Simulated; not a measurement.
Reactions of C$_{2}$H$_{4}$ClN, SMILES `CC(=N)Cl`.

Program: an electronic-structure code. Geometries: PBE0-D4/def2-TZVP. ΔE: electronic, gas phase. CCSD(T)/CBS is the MP2 limit (def2-TZVPP, def2-QZVPP) plus CCSD(T) − MP2 in def2-TZVPP, frozen cores. This one scheme is used for every species, atoms too. DFT in def2-TZVPP. No spin–orbit coupling; open shells (•) take unrestricted orbitals. Spin–orbit coupling would lower the free atoms: a little for C, Cl. Elements past krypton have def2 core potentials. Bonds to W are less sure, by a few kJ/mol each and by 10 to 20 or more in all where they break to atoms, as the def2 sets lack core-valence functions. Each species was taken in one conformer, which may not be the lowest.

```
                                                                        reaction  CCSD(T)/CBS(def2) (eV)
                                           `CC(=N)Cl` + CH₃OH → `COC(C)=N` + HCl                   -0.38
                                             `CC(=N)Cl` → 2 C• + Cl• + 4 H• + N•                       ?
`CC(=N)Cl` + `C[O][W](=[NH])(=[NH])[OH]` → `C[O][W](=[NH])(=[NH])[O]C` + `N=CCl`                    0.91
                                              `CC(=N)Cl` + NH₃ → `CC(=N)N` + HCl                   -0.16
              `CC(=N)Cl` + `[OH][Al]([Cl])[Cl]` → `C[O][Al]([Cl])[Cl]` + `N=CCl`                    1.02
                                             `CC(=N)Cl` + H₂O → `N=C(O)Cl` + CH₄                       ?
                                                         `CC(=N)Cl` → `C/N=C/Cl`                    0.58
                                                           `CC(=N)Cl` → `N=CCCl`                    0.42
                                        `CC(=N)Cl` → `[CH2]` (triplet) + `N=CCl`                       ?
                                           `CC(=N)Cl` + `BO` → `BOC(=N)Cl` + CH₄                    0.51
```

Question: Fill in the missing values. (An estimate is asked.)

Answer: Computed: `CC(=N)Cl` → 2 C• + Cl• + 4 H• + N•: +31.46 eV; `CC(=N)Cl` + H₂O → `N=C(O)Cl` + CH₄: +0.11 eV; `CC(=N)Cl` → `[CH2]` (triplet) + `N=CCl`: +4.91 eV.

Largest T1 diagnostic: 0.020, for `C[O][W](=[NH])(=[NH])[OH]`.

Wall times of runs on species here (2 to 15 atoms): PBE0-D4/def2-TZVPP single point (19 runs), 0.2 to 6 s each on 2 to 4 threads, plus one NVIDIA H100 GPU for one of the runs; PBE0-D4/def2-TZVP vibrational analysis (18 runs), 0.8 s to 3.9 min each on 2 to 4 threads, plus one NVIDIA H100 GPU for one of the runs. They ran on various AMD EPYC, Arm Neoverse and Intel Xeon processors (where recorded). Some hosts and some GPUs were shared, so the times are rough. The program was a development build.
